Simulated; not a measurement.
Consider the formal exchange of groups at the Si–C bond: `[SiH3][C@@H]1N[Si@H]1Cl` + `CB(C)S` → `CB(S)C[SiH3]` + `Cl[SiH]1CN1`.

Program: an electronic-structure code. Geometries: PBE0-D4/def2-TZVP. ΔE: electronic, gas phase. CCSD(T)/CBS is the MP2 limit (def2-TZVPP, def2-QZVPP) plus CCSD(T) − MP2 in def2-TZVPP, frozen cores. DFT in def2-TZVPP. One conformer a species, not always the lowest.

```csv
level,ΔE (kcal/mol)
PBE-D4,-1.5
ωB97M-V,-1.6
r2SCAN,-1.3
PBE0,-1.5
SCS-MP2/def2-TZVPP,-1.3
CCSD/def2-TZVPP,-1.4
CCSD(T)/def2-TZVPP,-1.4
SCS-MP2/def2-QZVPP,-1.2
```

(1) What does CCSD(T)/CBS give? (Estimate.)

Largest T1 diagnostic among the species: 0.012.

Answers

(1) Computed: -1.2 kcal/mol. The listed levels differ from it by -0.3, -0.4, -0.1, -0.3, -0.1, -0.2, -0.2, 0.0 kcal/mol.

CCSD(T)/CBS has its own doubt, a few kJ/mol and more with outer-core shells, so smaller differences from it don't rank the levels.

Wall-clock times of runs on species here: PBE0-D4/def2-TZVP vibrational analysis (3 runs), 2.3 to 2.9 min each. They ran on 2 to 4 threads of Intel Xeon Platinum 8259CL (where recorded). Some shared hosts; development build.
